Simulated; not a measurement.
Consider the ligand exchange at the Si–O bond: `OB(O[SiH3])O[SiH3]` + `C=NCS` → `C=NCS[SiH3]` + `OB(O)O[SiH3]`.

Program: an electronic-structure code. Geometries: PBE0-D4/def2-TZVP. ΔE: electronic, gas phase. CCSD(T)/CBS adds triple-zeta CCSD(T) − MP2 to the extrapolated MP2 energy (def2 sets, frozen cores). DFT in def2-TZVPP. B3LYP here is the variant with VWN-RPA as its local correlation; programs differ in this. Each species was taken in one conformer, which may not be the lowest.

CCSD(T)/CBS gives +0.18 eV.

(1) Another level gave +0.04 eV. Which?
A. PBE-D4/def2-TZVPP
B. HF/def2-TZVPP
C. B3LYP/def2-TZVPP
D. ωB97X-V/def2-TZVPP

Largest T1 diagnostic among the species: 0.012.

Answers

(1) A. PBE-D4 0.04, B3LYP 0.23, HF/def2-TZVPP 0.38, ωB97X-V 0.19 eV.

In def2-TZVPP, CCSD(T) changes the Hartree–Fock value by −0.19 eV (the triples alone add −0.04 eV) and MP2 changes it by −0.23 eV. From PBE to PBE0 (25 % exact exchange), in def2-TZVPP and without D4, ΔE moves by +0.04 eV.

CCSD(T)/CBS has its own doubt, a few kJ/mol and more with outer-core shells, so smaller differences from it don't rank the levels.

Wall-clock times of runs on species here: PBE0-D4/def2-TZVP vibrational analysis (3 runs), 1.7 to 3.5 min each. They ran on 2 to 4 threads of Arm Neoverse V1 or Arm Neoverse V2 (where recorded). Some shared hosts; development build.
